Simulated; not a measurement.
Start from `O=C=[N][GeH3]` and change one atom or group to get `[CH3][AlH][N]=C=O`.

PBE0-D4/def2-TZVP geometries, multiplicity 1. Each molecule was computed in one conformer, which needn't be the lowest.

Scalar relativity is left out up to krypton.

| property | `O=C=[N][GeH3]` |
| --- | --- |
| LUMO energy (ωB97M-V/def2-TZVPP) / eV | 1.80 |
| HOMO–LUMO gap (B3LYP/def2-TZVPP) / eV | 7.92 |
| HOMO energy (B3LYP/def2-TZVPP) / eV | -8.17 |
| LUMO energy (B3LYP/def2-TZVPP) / eV | -0.25 |
| size of the dipole moment (PBE/def2-TZVPP) / D | 2.75 |
| LUMO energy (PBE0/def2-TZVPP) / eV | 0.01 |

**Question.** Give the same properties after the change, and the shifts. (Estimate.)

**Answer.** The calculation gave: 
```
                                      property  `[CH3][AlH][N]=C=O`  shift
         LUMO energy (ωB97M-V/def2-TZVPP) / eV                 0.34  -1.46
         HOMO–LUMO gap (B3LYP/def2-TZVPP) / eV                 6.35  -1.57
           HOMO energy (B3LYP/def2-TZVPP) / eV                -7.86   0.31
           LUMO energy (B3LYP/def2-TZVPP) / eV                -1.51  -1.26
size of the dipole moment (PBE/def2-TZVPP) / D                 2.54  -0.21
            LUMO energy (PBE0/def2-TZVPP) / eV                -1.28  -1.29
```

With PBE0 the HOMO rises by 0.34 eV and the LUMO falls by 1.29 eV, so the gap narrows by about 1.63 eV. PBE moves the HOMO by 0.27 eV and ωB97M-V by 0.38 eV. Dipoles are sizes alone; their direction can turn.

B3LYP here is the variant with VWN-RPA as its local correlation; programs differ in this.

Positive LUMOs are unbound, so they and the gaps depend on the basis.

Wall times of runs on species here (7 to 9 atoms): PBE0-D4/def2-TZVPP single point (2 runs), 1.9 s each; B97M-V/def2-TZVPP single point (2 runs), 4.8 to 5 s each; wB97M-V/def2-TZVPP single point (2 runs), 6.5 to 7 s each; PBE0-D4/def2-TZVP relaxation (2 runs), 14 to 21 s each; PBE0-D4/def2-TZVP vibrational analysis (2 runs), 85 to 87 s each. They ran on 2 threads of AMD EPYC 7R13 (where recorded). Some hosts were shared, and the program was a development build.
